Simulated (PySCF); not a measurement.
Order these species by their calculated properties.

Each SMILES stands for a single optimised conformer of the isolated species, non-relativistic unless stated; the electronic structure was computed with PySCF and density fitting.

Dipoles, sizes and rotational constants follow the conformer. The torsions of the flexible species, by atom-mapped SMILES:
- `[CH2:1]=[CH:2][C@:3]1([CH:4][CH2+:5])[CH2:6][CH2:7][O:8]1`: C1–C2–C3–C4 -100°, C2–C3–C4–C5 101°
- `[CH3:1][O:2][C+:3]1[CH:4][CH:5]=[C:6]([CH3:7])[CH2:8]1`: C1–O2–C3–C4 180°
- `[CH2+:1][CH:2][C@H:3]([CH3:4])/[CH:5]=[CH:6]\[CH:7]=[O:8]`: C1–C2–C3–C4 162°, C2–C3–C5–C6 -120°, C5–C6–C7–O8 178°
- `[CH3:1][SiH:2][C:3](=[O:4])[SiH3:5]`: C1–Si2–C3–O4 179°
- `[CH2+:1][CH:2][C@@:3]1([CH3:4])[CH2:5][C@@H:6]1[CH:7]=[O:8]`: C1–C2–C3–C4 -172°, C5–C6–C7–O8 -50°
- `[CH3:1][SiH2:2][C:3](=[O:4])[SiH2:5]`: C1–Si2–C3–O4 180°
- `[CH3:1][C:2]([CH3:3])([CH3:4])[C:5][Cl:6]`: C1–C2–C5–Cl6 -63°

The conformers of `[CH2+][C]1CCC=COC1` [charge +1 and doublet state] aren't listed.

Question: Rank by isotropic g value, lowest first (unrestricted B3LYP/pcH-1, mean-field spin–orbit at GFN2-xTB geometries).
A. `CO[C+]1[CH]C=C(C)C1` [radical]
B. `[CH2+][CH][C@]1(C[C@@H]1C=O)C` [radical]
C. `C=C[C@]1([CH][CH2+])CCO1` [radical]
D. `C=C1C=C[C]1[S-]` [radical]
E. `[SiH](C(=O)[SiH3])C` [radical]
F. `[CH2+][C]1CCC=COC1` [radical]
G. `[CH2+][CH][C@H](C)/C=C\C=O` [radical]

Answer: B (2.00296), A (2.00308), C (2.00363), F (2.00401), G (2.00435), E (2.00449), D (2.00668).

Question: Rank by smallest rotational constant, lowest first (GFN2-xTB).
A. `C[C@]1([C@@H](C=O)C1)[CH][CH2+]` [radical]
B. `CC(C)([C]Cl)C` [triplet]
C. `O([C+]1[CH]C=C(C1)C)C` [radical]
D. `C[SiH2]C(=O)[SiH2]` [radical]
E. `[CH2+][CH][C@H](C)/C=C\C=O` [radical]

Answer: E (0.984 GHz), C (1.069 GHz), A (1.289 GHz), D (1.443 GHz), B (1.706 GHz).

Question: By how much do the two ends of that ranking differ?

Answer: By 0.722 GHz, between `CC(C)(C)[C]Cl` [triplet state] and `[CH2+][CH][C@H](C)/C=C\C=O` [charge +1 and doublet state].

Cost: 9 timed runs behind this (inputs of 10 to 18 atoms) needed 35 s to 1.8 min of wall time each (median 72 s), on one thread of Arm Neoverse V1 or Arm Neoverse V2. The hosts were shared with other jobs, which can slow a run.
